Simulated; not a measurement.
Abstraction of Cl: CHClF2 + C2H2ClSi → CHF2 + C2H2Cl2Si

Species: CHClF2 `FC(F)Cl`, singlet; C2H2ClSi `C#C[SiH]Cl`, doublet; CHF2 (difluoromethyl radical) `F[CH]F`, doublet; C2H2Cl2Si `C#C[SiH](Cl)Cl`, singlet. A radical takes Cl: the energy is the difference in strength between the C–Cl bond broken and the Si–Cl bond made.

Shapes, held fixed at every level: PBE0-D4/def2-TZVP. Programs: an electronic-structure code. The zero-point and thermal change to 298 K, harmonic and unscaled (PBE0-D4/def2-TZVP), is -1.4 kJ/mol.

| level | kind | ΔH(298 K) (kJ/mol) | less CCSD(T)/CBS estimate |
| --- | --- | --- | --- |
| MP2/def2-SVP | perturbation theory | -111.5 | -6.7 |
| B3LYP-D4/def2-TZVPP | global hybrid | -99.9 | +4.9 |
| r2SCAN0-D4/def2-TZVPP | global hybrid | -104.7 | +0.1 |
| CCSD(T)/def2-SVP | coupled cluster or CI | -95.1 | +9.7 |
| CCSD/def2-SVP | coupled cluster or CI | -98.4 | +6.4 |
| CCSD/def2-TZVPP | coupled cluster or CI | -105.0 | -0.2 |
| CCSD(T)/CBS estimate | coupled cluster or CI | -104.8 | 0.0 |

The highest level, CCSD(T)/CBS estimate, gives ΔH(298 K) = -104.8 kJ/mol; the levels span -111.5 to -95.1. The column of differences is taken from that level and isn't an error. No measured value is set beside it here. Spin contamination: C2H2ClSi (⟨S²⟩ up to 0.83). Open shells run unrestricted. The CBS estimate extrapolates MP2 from def2-TZVPP and def2-QZVPP and adds CCSD(T) − MP2 in the triple-zeta set, cores frozen.

Timing: 20 of the runs behind this (inputs of 4 to 7 atoms) took 0.95 s to 4.8 min of wall time each (median 12 s), on 2 threads (processor not recorded). Of these: CCSD(T)/def2-SVP single point (4 runs), 0.95 to 9.5 s each; PBE0-D4/def2-TZVP vibrational analysis (4 runs), 28 s to 4.8 min each. Each time covers all that its run computed. The program was a development build.
